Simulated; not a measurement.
The numbers below are computed, except where a source is named.
Removal energies from the radium ion Ra8+, [Hg], by Delta-SCF beside the eigenvalue of the level emptied. Level of theory: scalar-relativistic Kohn-Sham, LDA (Slater exchange, Perdew-Wang correlation), spin-polarised, spherical densities, finite nucleus; Fermi nuclear charge, rms radius of each element as measured or else 0.836 A^(1/3) + 0.57 fm (a radial shooting solver on a logarithmic mesh with Libxc functionals). Open shells are filled with parallel spins first.

removed from              final configuration  Delta-SCF (eV)  -eigenvalue (eV)
6s                         [Xe] 4f14 5d10 6s1          128.55            121.64
5d                          [Xe] 4f14 5d9 6s2          173.78            163.32
5p            [Kr] 4d10 4f14 5s2 5p5 5d10 6s2          266.54            254.87
5s            [Kr] 4d10 4f14 5s1 5p6 5d10 6s2          350.65            338.00

Cost: 5 timed runs behind this took 0.37 to 0.44 s of wall time each (median 0.42 s), on one thread (processor not recorded).
